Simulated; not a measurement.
Pulling on the Bi1–H2 bond in BiFH2 (SMILES [F][BiH2]) (multiplicity 1 held, fragments rigid). Energies count from the point at 1.806 Å.
Geometry at that point (charge 0, multiplicity 1):
```xyz
4

Bi    -0.09774    -0.11515     0.12284
H     -1.57782     0.18334    -0.86817
H      0.32388    -1.51079    -0.94311
F      1.04071     1.20944    -0.93164
```

Restricted levels (R-, RO-) in cc, def2 and unpolarised 6-31G sets keep to the state of the molecule at rest. U- levels take the lowest unrestricted solution at each point, which mixes spins at long bonds. Levels need not reach the same state.

Correlated levels freeze the cores. Filled d and f shells under p-block atoms count as core.

The values were computed with an electronic-structure code. Values without a source in brackets are computed. In def2 rows elements past Kr take small-core potentials, without spin–orbit coupling.

Problem. One of these levels gives 53.98 kcal/mol for the energy at R = 5.779 Å. Which one is it?
A. R-CCSD/def2-SVP
B. R-CCSD(T)/def2-SVP
C. U-MP2/def2-SVP
D. U-HF/def2-SVP

Solution. C, U-MP2/def2-SVP. The others give 40.04 (U-HF/def2-SVP), 65.36 (R-CCSD/def2-SVP), 49.77 (R-CCSD(T)/def2-SVP). With the bond stretched this far, restricted coupled cluster fails: R-CCSD ends too high and the (T) correction overshoots downwards, so neither value is the true energy of breaking the bond.

Doubts at one or more of the structures used: a spin-contaminated determinant (U-HF/def2-SVP, U-MP2/def2-SVP); other coupled-cluster roots lie near (R-CCSD/def2-SVP, R-CCSD(T)/def2-SVP); T1 above 0.05 (R-CCSD/def2-SVP, R-CCSD(T)/def2-SVP); a restricted determinant that unrestricted orbitals would lower (R-CCSD/def2-SVP, R-CCSD(T)/def2-SVP).
